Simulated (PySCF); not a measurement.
B(F)(Br)(vinyl) (C₂H₃BBrF), SMILES C=CB(F)Br. Heavy atoms are numbered as in [B:1]([F:2])([Br:3])[CH:4]=[CH2:5]. Hydrogens are named by the atom that carries them.

The structure is a stationary point at PBE0-D3(BJ)/def2-SVP. The structure was generated by enumeration, and PubChem lists no compound with its InChIKey, so it may never have been made. The values are those of a single conformer.

These are PySCF with PBE0/def2-TZVP values and carry that method's errors.

ESP charges are fitted to the potential on shells at 1.4 to 2.0 van der Waals radii. Atomic charges (e), one atom of each kind:

```tsv
atom	IAO	meta-Löwdin	Löwdin	ESP fit	Mulliken
B1	___	0.38	-1.02	0.32	0.33
F2	-0.30	-0.27	0.35	-0.19	-0.21
Br3	___	-0.10	0.51	-0.12	-0.12
C4 (CH)	___	-0.24	-0.15	-0.14	-0.24
C5 (CH2)	-0.22	-0.17	-0.12	-0.37	-0.18
H on C4	0.16	0.13	0.16	0.14	0.13
H on C5	0.16	0.13	0.13	0.19	0.14
```

**Question.** Fill in the missing entries. (An estimate is asked for; the answer gives what the named calculation found.)

**Answer.** 
- B1, IAO: 0.41
- Br3, IAO: -0.06
- C4 (CH), IAO: -0.32

Computed Mayer and Wiberg (Löwdin basis) orders of the bonds:
```tsv
bond	Mayer	Wiberg
B1–F2	1.23	2.10
B1–Br3	1.26	2.01
B1–C4	1.09	1.27
C4–C5	1.85	2.08
```
